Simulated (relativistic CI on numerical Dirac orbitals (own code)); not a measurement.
## Inner-shell lines of No89+

These numbers are calculated, not measured: Dirac-Coulomb-Breit CI, separate exchange-only KLI orbitals for each configuration, model QED (radiative potential, 1s self-energy scaled to tabulated hydrogen-like ionisation energies), valence Slater integrals scaled by 0.85 (own radial code, finite nucleus).

Configurations in the expansion (outside the closed core 2s2 2p6): 1s2 3s2 3p, 1s 3s2 3p2, 1s 3s2 3p 4p, 1s 3s 3p3, 1s 3s 3p2 4p, 1s2 3s 3p2. Levels of other configurations are missing.

The table holds the strongest lines. The upper levels have an inner-shell vacancy. Auger decay, open to those above the ionisation limit, is not computed, and radiative decays to configurations outside the model are missing too. Absolute energies can be off by a few tenths of a per cent, and at this charge the scaling can make term splittings too narrow, so close lines can change order. LS names give the leading component, which can be well under half, for lower levels too. Brackets number the levels in order of energy.

```csv
λ (Å),Upper,Lower,A (s⁻¹),gA (s⁻¹)
0.0864371,1s 3s 3p3 4P°_5/2 [16],1s2 3s 3p2 2D_5/2 [5],5.77e+15,3.46e+16
0.0864331,1s 3s2 3p2 4P_1/2 [11],1s2 3s2 3p 2P°_1/2 [1],1.28e+16,2.56e+16
0.0864217,1s 3s 3p3 4P°_5/2 [16],1s2 3s 3p2 4P_3/2 [4],6.63e+15,3.98e+16
0.0864144,1s 3s 3p3 2P°_3/2 [17],1s2 3s 3p2 2D_5/2 [5],6.43e+15,2.57e+16
0.0864118,1s 3s2 3p2 4P_3/2 [12],1s2 3s2 3p 2P°_3/2 [3],7.81e+15,3.12e+16
0.0864116,1s 3s2 3p2 2D_5/2 [13],1s2 3s2 3p 2P°_3/2 [3],8.50e+15,5.10e+16
0.0853509,1s 3s 3p3 2P°_3/2 [17],1s2 3s 3p2 4P_1/2 [2],1.55e+16,6.22e+16
0.0853364,1s 3s 3p3 4D°_7/2 [24],1s2 3s 3p2 2D_5/2 [5],4.72e+15,3.78e+16
0.0853339,1s 3s 3p3 2P°_1/2 [18],1s2 3s 3p2 4P_1/2 [2],1.78e+16,3.57e+16
0.0853322,1s 3s2 3p2 2P_1/2 [14],1s2 3s2 3p 2P°_1/2 [1],1.81e+16,3.63e+16
0.0853182,1s 3s 3p3 2S°_1/2 [29],1s2 3s 3p2 2P_1/2 [6],1.51e+16,3.02e+16
0.0853085,1s 3s2 3p2 2D_3/2 [15],1s2 3s2 3p 2P°_1/2 [1],1.23e+16,4.94e+16
0.0853076,1s 3s 3p3 4S°_3/2 [25],1s2 3s 3p2 4P_3/2 [4],2.25e+16,9.01e+16
0.0853051,1s 3s 3p3 2D°_5/2 [26],1s2 3s 3p2 2D_5/2 [5],1.65e+16,9.92e+16
0.0853034,1s 3s 3p3 4P°_3/2 [27],1s2 3s 3p2 2D_5/2 [5],1.01e+16,4.03e+16
0.085298,1s 3s2 3p2 4P_5/2 [20],1s2 3s2 3p 2P°_3/2 [3],4.61e+15,2.76e+16
0.0852851,1s 3s2 3p2 2P_3/2 [21],1s2 3s2 3p 2P°_3/2 [3],2.72e+16,1.09e+17
0.0852836,1s 3s 3p3 2D°_3/2 [32],1s2 3s 3p2 2P_1/2 [6],7.58e+15,3.03e+16
0.0852762,1s 3s2 3p2 2S_1/2 [22],1s2 3s2 3p 2P°_3/2 [3],1.36e+16,2.72e+16
0.0818819,1s 3s2 3p 4p 4P_5/2 [74],1s2 3s2 3p 2P°_3/2 [3],4.57e+15,2.74e+16
```

The run behind this took 0.55 s (wall time) on one thread (processor not recorded).
